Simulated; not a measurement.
# Nudged elastic band run: CH₁₀AlBOSi₂

input.yaml

```yaml
crystal:
  periodic: [false, false, false]
  atoms:
    - { symbol: B, position_ang: [-0.625981, -3.013935, 0.75267] }
    - { symbol: Al, position_ang: [0.323745, -1.176861, 1.326249] }
    - { symbol: O, position_ang: [0.863826, -1.094625, 2.935583] }
    - { symbol: Si, position_ang: [0.608456, 0.80858, -0.162752] }
    - { symbol: C, position_ang: [1.081807, 0.348654, -1.955022] }
    - { symbol: Si, position_ang: [-1.393325, 2.09226, -0.209324] }
    - { symbol: H, position_ang: [-1.815866, -3.177407, 0.838469] }
    - { symbol: H, position_ang: [-0.020376, -3.956142, 0.310631] }
    - { symbol: H, position_ang: [1.299916, -0.42523, 3.432156] }
    - { symbol: H, position_ang: [1.661317, 1.710947, 0.391386] }
    - { symbol: H, position_ang: [2.028674, -0.194912, -1.983656] }
    - { symbol: H, position_ang: [1.189562, 1.241212, -2.574644] }
    - { symbol: H, position_ang: [0.318334, -0.286136, -2.41063] }
    - { symbol: H, position_ang: [-2.508435, 1.281507, -0.769444] }
    - { symbol: H, position_ang: [-1.782558, 2.505354, 1.165164] }
    - { symbol: H, position_ang: [-1.251998, 3.314134, -1.042635] }
basis:
  gaussian: { orbitals: def2-SVP }
hamiltonian:
  xc: hf
neb:
  order_check: false
  images: 5
  f_tol: 0.05
  max_iterations: 60
  final_atoms:
    - { symbol: B, position_ang: [0.23615848, -3.37823563, 1.07422571] }
    - { symbol: Al, position_ang: [0.08973134, -1.24155321, 1.19940167] }
    - { symbol: O, position_ang: [0.37321132, -0.57259523, 2.7358468] }
    - { symbol: Si, position_ang: [-0.46627849, 0.28618516, -0.70217831] }
    - { symbol: C, position_ang: [0.88999859, 0.34527573, -2.04647298] }
    - { symbol: Si, position_ang: [-0.89444046, 2.48188212, 0.09135034] }
    - { symbol: H, position_ang: [1.25773988, -3.94951135, 0.78947209] }
    - { symbol: H, position_ang: [-0.70415568, -4.10185227, 1.27974474] }
    - { symbol: H, position_ang: [0.37784201, 0.30594724, 3.07151357] }
    - { symbol: H, position_ang: [-1.73188347, -0.18042791, -1.34470938] }
    - { symbol: H, position_ang: [1.07878757, -0.64920669, -2.45748301] }
    - { symbol: H, position_ang: [1.8310556, 0.72436376, -1.64091562] }
    - { symbol: H, position_ang: [0.59278302, 0.99633071, -2.87124626] }
    - { symbol: H, position_ang: [-1.23322471, 3.43093872, -1.0007461] }
    - { symbol: H, position_ang: [-2.02077558, 2.46626916, 1.06282198] }
    - { symbol: H, position_ang: [0.30054859, 3.01358969, 0.80357576] }
  initial_path:
    images:
      - { positions_ang: [[-0.625981, -3.013935, 0.75267], [0.323745, -1.176861, 1.326249], [0.863826, -1.094625, 2.935583], [0.608456, 0.80858, -0.162752], [1.081807, 0.348654, -1.955022], [-1.393325, 2.09226, -0.209324], [-1.815866, -3.177407, 0.838469], [-0.020376, -3.956142, 0.310631], [1.299916, -0.42523, 3.432156], [1.661317, 1.710947, 0.391386], [2.028674, -0.194912, -1.983656], [1.189562, 1.241212, -2.574644], [0.318334, -0.286136, -2.41063], [-2.508435, 1.281507, -0.769444], [-1.782558, 2.505354, 1.165164], [-1.251998, 3.314134, -1.042635]] }
      - { positions_ang: [[-0.63873792, -2.85515835, 0.75307709], [0.42517234, -1.1101213, 1.25642719], [1.154735, -1.08891917, 2.80339122], [0.65549619, 0.8459224, -0.20854651], [1.08108649, 0.35239636, -1.98671757], [-1.37544298, 2.02306725, -0.22928626], [-1.68422993, -2.92095176, 0.50062829], [-0.25030945, -3.77814679, 0.68701159], [1.29159044, -0.49627858, 3.40007532], [1.29562879, 1.40730672, 0.76305149], [2.04145911, -0.16829871, -1.99744884], [1.16157084, 1.24725444, -2.61220561], [0.29981171, -0.30016978, -2.40553503], [-2.460945, 1.1570167, -0.74953945], [-1.74193707, 2.42930463, 1.1461829], [-1.27785057, 3.23317594, -1.07636484]] }
      - { positions_ang: [[-0.65149483, -2.69638169, 0.75348418], [0.52659967, -1.04338161, 1.18660538], [1.44564401, -1.08321333, 2.67119944], [0.70253639, 0.88326479, -0.25434102], [1.08036598, 0.35613871, -2.01841315], [-1.35756097, 1.95387451, -0.24924852], [-1.55259387, -2.66449652, 0.16278759], [-0.4802429, -3.60015159, 1.06339218], [1.28326487, -0.56732716, 3.36799464], [0.92994059, 1.10366644, 1.13471698], [2.05424423, -0.14168542, -2.01124167], [1.13357969, 1.25329689, -2.64976721], [0.28128943, -0.31420356, -2.40044006], [-2.41345499, 1.0325264, -0.7296349], [-1.70131614, 2.35325526, 1.12720181], [-1.30370314, 3.15221788, -1.11009467]] }
      - { positions_ang: [[-0.66425175, -2.53760504, 0.75389128], [0.62802701, -0.97664191, 1.11678356], [1.73655301, -1.0775075, 2.53900766], [0.74957658, 0.92060719, -0.30013554], [1.07964547, 0.35988107, -2.05010872], [-1.33967895, 1.88468176, -0.26921078], [-1.4209578, -2.40804129, -0.17505312], [-0.71017635, -3.42215638, 1.43977277], [1.27493931, -0.63837575, 3.33591396], [0.56425238, 0.80002617, 1.50638247], [2.06702934, -0.11507213, -2.02503451], [1.10558853, 1.25933933, -2.68732882], [0.26276714, -0.32823734, -2.39534509], [-2.36596499, 0.90803611, -0.70973035], [-1.6606952, 2.2772059, 1.10822071], [-1.32955571, 3.07125981, -1.14382451]] }
      - { positions_ang: [[-0.36411501, -2.81781524, 0.86066942], [0.44859512, -1.06494568, 1.14432293], [1.28210578, -0.90920341, 2.60462071], [0.34429156, 0.70913318, -0.4341498], [1.01642984, 0.35501262, -2.04889681], [-1.19126612, 2.08374855, -0.14902374], [-0.52805858, -2.92186464, 0.14645528], [-0.70816946, -3.64872168, 1.3864301], [0.97590687, -0.32360142, 3.2477805], [-0.20112624, 0.47320814, 0.55601852], [1.73761542, -0.29311698, -2.16918401], [1.34741089, 1.08101414, -2.33852442], [0.37277244, 0.11328534, -2.55397881], [-1.9883849, 1.74900364, -0.8067356], [-1.78072199, 2.34022698, 1.0930878], [-0.78618761, 3.05203644, -0.49469108]] }
      - { positions_ang: [[-0.06397827, -3.09802543, 0.96744757], [0.26916323, -1.15324944, 1.1718623], [0.82765855, -0.74089932, 2.67023375], [-0.06099346, 0.49765917, -0.56816405], [0.95321421, 0.35014417, -2.04768489], [-1.04285329, 2.28281533, -0.0288367], [0.36484065, -3.435688, 0.46796369], [-0.70616257, -3.87528698, 1.33308742], [0.67687444, -0.00882709, 3.15964703], [-0.96650485, 0.14639012, -0.39434543], [1.40820149, -0.47116183, -2.31333351], [1.58923325, 0.90268895, -1.98972002], [0.48277773, 0.55480803, -2.71261253], [-1.6108048, 2.58997118, -0.90374085], [-1.90074879, 2.40324807, 1.07795489], [-0.24281951, 3.03281307, 0.15444234]] }
      - { positions_ang: [[0.23615848, -3.37823563, 1.07422571], [0.08973134, -1.24155321, 1.19940167], [0.37321132, -0.57259523, 2.7358468], [-0.46627849, 0.28618516, -0.70217831], [0.88999859, 0.34527573, -2.04647298], [-0.89444046, 2.48188212, 0.09135034], [1.25773988, -3.94951135, 0.78947209], [-0.70415568, -4.10185227, 1.27974474], [0.37784201, 0.30594724, 3.07151357], [-1.73188347, -0.18042791, -1.34470938], [1.07878757, -0.64920669, -2.45748301], [1.8310556, 0.72436376, -1.64091562], [0.59278302, 0.99633071, -2.87124626], [-1.23322471, 3.43093872, -1.0007461], [-2.02077558, 2.46626916, 1.06282198], [0.30054859, 3.01358969, 0.80357576]] }
```

Launched with:

```bash
$ dft run input.yaml --threads 2 --pin off --max-ram 3072MiB --backend cpu --events-out ev --progress --plain --runs-dir out
```

Output, in part (warnings, iteration lines):

```
NEB end point (image 0): max|allowed force component| = 1.473e-2 eV/Å (the criterion of neb.relax_end_points is 1.000e-2)
NEB end point (image 6): max|allowed force component| = 1.714e-2 eV/Å (the criterion of neb.relax_end_points is 1.000e-2)
NEB iter   1: max|band force component| = 3.912e1 eV/Å  barrier→ = 24.5644 eV  barrier← = 24.5630 eV  Δτ_max = 0.2000 Å  (640 SCF iters)
NEB iter   2: max|band force component| = 1.070e1 eV/Å  barrier→ = 8.8842 eV  barrier← = 8.8829 eV  Δτ_max = 0.2000 Å  (216 SCF iters)
NEB iter   3: max|band force component| = 5.429e0 eV/Å  barrier→ = 4.4559 eV  barrier← = 4.4545 eV  Δτ_max = 0.1982 Å  (189 SCF iters)
NEB iter   4: max|band force component| = 2.447e0 eV/Å  barrier→ = 4.2773 eV  barrier← = 4.2760 eV  Δτ_max = 0.1997 Å  (176 SCF iters)
NEB iter   5: max|band force component| = 2.102e0 eV/Å  barrier→ = 4.4859 eV  barrier← = 4.4845 eV  Δτ_max = 0.2000 Å  (178 SCF iters)
NEB iter   6: max|band force component| = 1.934e0 eV/Å  barrier→ = 4.6746 eV  barrier← = 4.6732 eV  Δτ_max = 0.2000 Å  (178 SCF iters)
NEB iter   7: max|band force component| = 1.608e0 eV/Å  barrier→ = 4.6820 eV  barrier← = 4.6806 eV  Δτ_max = 0.2000 Å  (182 SCF iters)
NEB iter   8: max|band force component| = 1.767e0 eV/Å  barrier→ = 4.4552 eV  barrier← = 4.4538 eV  Δτ_max = 0.1997 Å  (178 SCF iters)
NEB iter   9: max|band force component| = 1.519e0 eV/Å  barrier→ = 4.0157 eV  barrier← = 4.0143 eV  Δτ_max = 0.2000 Å  (175 SCF iters)
NEB iter  10: max|band force component| = 9.904e-1 eV/Å  barrier→ = 3.4010 eV  barrier← = 3.3996 eV  Δτ_max = 0.2000 Å  (178 SCF iters)
NEB iter  11: max|band force component| = 7.113e-1 eV/Å  barrier→ = 2.8563 eV  barrier← = 2.8550 eV  Δτ_max = 0.2000 Å  (181 SCF iters)
NEB iter  12: max|band force component| = 7.251e-1 eV/Å  barrier→ = 2.4950 eV  barrier← = 2.4937 eV  Δτ_max = 0.2000 Å  (178 SCF iters)
NEB iter  13: max|band force component| = 5.564e-1 eV/Å  barrier→ = 2.2724 eV  barrier← = 2.2711 eV  Δτ_max = 0.2000 Å  (179 SCF iters)
NEB iter  14: max|band force component| = 6.264e-1 eV/Å  barrier→ = 2.1858 eV  barrier← = 2.1845 eV  Δτ_max = 0.0997 Å  (176 SCF iters)
NEB iter  15: max|band force component| = 2.575e-1 eV/Å  barrier→ = 2.1181 eV  barrier← = 2.1167 eV  CI = image 3  Δτ_max = 0.1723 Å  (177 SCF iters)
NEB iter  16: max|band force component| = 2.219e-1 eV/Å  barrier→ = 2.0926 eV  barrier← = 2.0913 eV  CI = image 3  Δτ_max = 0.0863 Å  (175 SCF iters)
NEB iter  17: max|band force component| = 2.375e-1 eV/Å  barrier→ = 2.0780 eV  barrier← = 2.0767 eV  CI = image 3  Δτ_max = 0.0434 Å  (179 SCF iters)
NEB iter  18: max|band force component| = 2.297e-1 eV/Å  barrier→ = 2.0726 eV  barrier← = 2.0712 eV  CI = image 3  Δτ_max = 0.0433 Å  (176 SCF iters)
NEB iter  19: max|band force component| = 2.289e-1 eV/Å  barrier→ = 2.0686 eV  barrier← = 2.0672 eV  CI = image 3  Δτ_max = 0.0432 Å  (180 SCF iters)
NEB iter  20: max|band force component| = 2.517e-1 eV/Å  barrier→ = 2.0661 eV  barrier← = 2.0648 eV  CI = image 3  Δτ_max = 0.0428 Å  (178 SCF iters)
NEB iter  21: max|band force component| = 2.431e-1 eV/Å  barrier→ = 2.0651 eV  barrier← = 2.0638 eV  CI = image 3  Δτ_max = 0.0432 Å  (174 SCF iters)
NEB iter  22: max|band force component| = 2.451e-1 eV/Å  barrier→ = 2.0633 eV  barrier← = 2.0619 eV  CI = image 3  Δτ_max = 0.0432 Å  (172 SCF iters)
NEB iter  23: max|band force component| = 2.485e-1 eV/Å  barrier→ = 2.0630 eV  barrier← = 2.0616 eV  CI = image 3  Δτ_max = 0.0215 Å  (168 SCF iters)
NEB iter  24: max|band force component| = 2.591e-1 eV/Å  barrier→ = 2.0638 eV  barrier← = 2.0624 eV  CI = image 3  Δτ_max = 0.0108 Å  (158 SCF iters)
NEB iter  25: max|band force component| = 2.572e-1 eV/Å  barrier→ = 2.0643 eV  barrier← = 2.0630 eV  CI = image 3  Δτ_max = 0.0108 Å  (158 SCF iters)
NEB iter  26: max|band force component| = 2.613e-1 eV/Å  barrier→ = 2.0644 eV  barrier← = 2.0630 eV  CI = image 3  Δτ_max = 0.0108 Å  (158 SCF iters)
NEB iter  27: max|band force component| = 2.685e-1 eV/Å  barrier→ = 2.0639 eV  barrier← = 2.0626 eV  CI = image 3  Δτ_max = 0.0215 Å  (154 SCF iters)
NEB iter  28: max|band force component| = 2.427e-1 eV/Å  barrier→ = 2.0620 eV  barrier← = 2.0607 eV  CI = image 3  Δτ_max = 0.0432 Å  (171 SCF iters)
NEB iter  29: max|band force component| = 2.460e-1 eV/Å  barrier→ = 2.0468 eV  barrier← = 2.0455 eV  CI = image 3  Δτ_max = 0.0864 Å  (170 SCF iters)
NEB iter  30: max|band force component| = 2.048e-1 eV/Å  barrier→ = 2.0725 eV  barrier← = 2.0712 eV  CI = image 3  Δτ_max = 0.0868 Å  (174 SCF iters)
NEB iter  31: max|band force component| = 2.252e-1 eV/Å  barrier→ = 2.0699 eV  barrier← = 2.0686 eV  CI = image 3  Δτ_max = 0.0431 Å  (179 SCF iters)
NEB iter  32: max|band force component| = 2.078e-1 eV/Å  barrier→ = 2.0681 eV  barrier← = 2.0668 eV  CI = image 3  Δτ_max = 0.0215 Å  (179 SCF iters)
NEB iter  33: max|band force component| = 1.905e-1 eV/Å  barrier→ = 2.0672 eV  barrier← = 2.0659 eV  CI = image 3  Δτ_max = 0.0108 Å  (174 SCF iters)
NEB iter  34: max|band force component| = 1.792e-1 eV/Å  barrier→ = 2.0668 eV  barrier← = 2.0654 eV  CI = image 3  Δτ_max = 0.0108 Å  (151 SCF iters)
NEB iter  35: max|band force component| = 1.814e-1 eV/Å  barrier→ = 2.0658 eV  barrier← = 2.0644 eV  CI = image 3  Δτ_max = 0.0108 Å  (148 SCF iters)
NEB iter  36: max|band force component| = 1.956e-1 eV/Å  barrier→ = 2.0643 eV  barrier← = 2.0630 eV  CI = image 3  Δτ_max = 0.0215 Å  (151 SCF iters)
NEB iter  37: max|band force component| = 2.309e-1 eV/Å  barrier→ = 2.0621 eV  barrier← = 2.0607 eV  CI = image 3  Δτ_max = 0.0215 Å  (173 SCF iters)
NEB iter  38: max|band force component| = 2.541e-1 eV/Å  barrier→ = 2.0602 eV  barrier← = 2.0589 eV  CI = image 3  Δτ_max = 0.0431 Å  (177 SCF iters)
NEB iter  39: max|band force component| = 3.156e-1 eV/Å  barrier→ = 2.0581 eV  barrier← = 2.0567 eV  CI = image 3  Δτ_max = 0.0435 Å  (175 SCF iters)
NEB iter  40: max|band force component| = 3.760e-1 eV/Å  barrier→ = 2.0564 eV  barrier← = 2.0551 eV  CI = image 3  Δτ_max = 0.0430 Å  (176 SCF iters)
NEB iter  41: max|band force component| = 3.976e-1 eV/Å  barrier→ = 2.0563 eV  barrier← = 2.0550 eV  CI = image 3  Δτ_max = 0.0215 Å  (163 SCF iters)
NEB iter  42: max|band force component| = 3.960e-1 eV/Å  barrier→ = 2.0578 eV  barrier← = 2.0564 eV  CI = image 3  Δτ_max = 0.0107 Å  (164 SCF iters)
NEB iter  43: max|band force component| = 4.243e-1 eV/Å  barrier→ = 2.0587 eV  barrier← = 2.0574 eV  CI = image 3  Δτ_max = 0.0108 Å  (155 SCF iters)
NEB iter  44: max|band force component| = 4.208e-1 eV/Å  barrier→ = 2.0610 eV  barrier← = 2.0596 eV  CI = image 3  Δτ_max = 0.0054 Å  (153 SCF iters)
NEB iter  45: max|band force component| = 4.349e-1 eV/Å  barrier→ = 2.0626 eV  barrier← = 2.0612 eV  CI = image 3  Δτ_max = 0.0054 Å  (142 SCF iters)
NEB iter  46: max|band force component| = 4.410e-1 eV/Å  barrier→ = 2.0641 eV  barrier← = 2.0628 eV  CI = image 3  Δτ_max = 0.0107 Å  (141 SCF iters)
NEB iter  47: max|band force component| = 4.459e-1 eV/Å  barrier→ = 2.0682 eV  barrier← = 2.0668 eV  CI = image 3  Δτ_max = 0.0215 Å  (144 SCF iters)
NEB iter  48: max|band force component| = 4.656e-1 eV/Å  barrier→ = 2.0774 eV  barrier← = 2.0760 eV  CI = image 3  Δτ_max = 0.0430 Å  (175 SCF iters)
NEB iter  49: max|band force component| = 5.172e-1 eV/Å  barrier→ = 2.0970 eV  barrier← = 2.0957 eV  CI = image 3  Δτ_max = 0.0859 Å  (169 SCF iters)
NEB iter  50: max|band force component| = 5.137e-1 eV/Å  barrier→ = 2.1227 eV  barrier← = 2.1213 eV  CI = image 3  Δτ_max = 0.1707 Å  (179 SCF iters)
NEB iter  51: max|band force component| = 7.315e-1 eV/Å  barrier→ = 2.2011 eV  barrier← = 2.1998 eV  CI = image 3  Δτ_max = 0.0861 Å  (180 SCF iters)
NEB iter  52: max|band force component| = 1.611e0 eV/Å  barrier→ = 2.3059 eV  barrier← = 2.3045 eV  CI = image 4  Δτ_max = 0.0865 Å  (183 SCF iters)
NEB iter  53: max|band force component| = 4.915e-1 eV/Å  barrier→ = 2.2089 eV  barrier← = 2.2076 eV  CI = image 3  Δτ_max = 0.1729 Å  (179 SCF iters)
NEB iter  54: max|band force component| = 1.733e0 eV/Å  barrier→ = 2.7909 eV  barrier← = 2.7896 eV  CI = image 4  Δτ_max = 0.1728 Å  (177 SCF iters)
NEB iter  55: max|band force component| = 1.444e0 eV/Å  barrier→ = 2.4807 eV  barrier← = 2.4794 eV  CI = image 4  Δτ_max = 0.2000 Å  (177 SCF iters)
NEB iter  56: max|band force component| = 1.173e0 eV/Å  barrier→ = 2.2077 eV  barrier← = 2.2063 eV  CI = image 3  Δτ_max = 0.1995 Å  (175 SCF iters)
NEB iter  57: max|band force component| = 1.420e0 eV/Å  barrier→ = 3.1864 eV  barrier← = 3.1850 eV  CI = image 4  Δτ_max = 0.2000 Å  (181 SCF iters)
NEB iter  58: max|band force component| = 1.357e0 eV/Å  barrier→ = 2.7424 eV  barrier← = 2.7411 eV  CI = image 4  Δτ_max = 0.2000 Å  (180 SCF iters)
NEB iter  59: max|band force component| = 1.292e0 eV/Å  barrier→ = 2.3552 eV  barrier← = 2.3538 eV  CI = image 4  Δτ_max = 0.2000 Å  (177 SCF iters)
NEB iter  60: max|band force component| = 1.252e0 eV/Å  barrier→ = 2.1595 eV  barrier← = 2.1582 eV  CI = image 3  Δτ_max = 0.1989 Å  (176 SCF iters)
Error: NEB band did not converge after 60 iterations: max|band force component| = 1.25e0 eV/Å (threshold 5.0e-2); raise `neb.max_iterations` in a new run, which can start from the last band evaluated (`neb.initial_path`, with `crystal.atoms` and `neb.final_atoms` set to its first and last images), …
```

It did not converge within its limit. The band didn't meet its force threshold, so its energies are provisional: the largest band force was still 1.25 eV/Å, and over the last iterations the top moved between 2.16 and 2.74 eV. Neighbouring images lie up to 2.8 Å apart, so the band is torn or far too coarse.

Final band:

```csv
image,path coordinate (Å),energy (eV)
0,0.00,0.00
1,2.81,0.04
2,5.61,0.63
3,8.41,2.16
4,11.23,2.11
5,13.44,0.10
6,15.65,0.00
```

The run took 13 min on 2 threads of Arm Neoverse V2, with other jobs on the host, peak memory 0.43 GiB.
